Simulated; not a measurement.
Program: an electronic-structure code.

input.yaml

```yaml
crystal:
  periodic: [false, false, false]
  atoms:
    - { symbol: W, position_ang: [0.137811, -0.14158, -0.172193] }
    - { symbol: Cl, position_ang: [-0.022446, -0.031996, 2.150567] }
    - { symbol: F, position_ang: [2.00712, -0.159438, 0.005485] }
    - { symbol: Cl, position_ang: [0.185835, 2.1342, -0.398372] }
    - { symbol: Cl, position_ang: [-2.129566, -0.272065, -0.444251] }
    - { symbol: F, position_ang: [0.224221, -2.012061, -0.030606] }
    - { symbol: F, position_ang: [0.390209, -0.348771, -2.016121] }
    - { symbol: F, position_ang: [-2.287626, 2.137552, 1.927167] }
    - { symbol: H, position_ang: [-1.70806, 1.573559, 2.402223] }
basis:
  gaussian: { orbitals: def2-SVP }
hamiltonian:
  xc: pbe
neb:
  order_check: false
  images: 5
  f_tol: 0.05
  max_iterations: 8
  optimiser: fire
  climbing: immediate
  final_atoms:
    - { symbol: W, position_ang: [0.137811, -0.14158, -0.172193] }
    - { symbol: Cl, position_ang: [-0.022446, -0.031996, 2.150567] }
    - { symbol: F, position_ang: [2.00712, -0.159438, 0.005485] }
    - { symbol: Cl, position_ang: [0.185835, 2.1342, -0.398372] }
    - { symbol: Cl, position_ang: [-2.129566, -0.272065, -0.444251] }
    - { symbol: F, position_ang: [0.224221, -2.012061, -0.030606] }
    - { symbol: F, position_ang: [0.390209, -0.348771, -2.016121] }
    - { symbol: F, position_ang: [-2.287626, 2.137552, 1.927167] }
    - { symbol: H, position_ang: [-1.70806, 1.573559, 2.402223] }
  initial_path: idpp
```

Launched with:

```bash
$ dft run input.yaml --threads 4 --pin off --max-ram 5120MiB --backend cpu --events-out ev --progress --plain --runs-dir out
```

**Question.** Does this input run?

**Answer.** The program refused the input.

```
Error: invalid value for `neb.final_atoms`: is identical to crystal.atoms — the two endpoints must differ for a path to exist
```

Cost: the PBE/def2-SVP path search behind this (9 atoms in its input) lasted 0.04 s of wall time on 4 threads of Intel Xeon Platinum 8175M (Skylake/Cascade Lake). The host was shared, and the program was a development build.
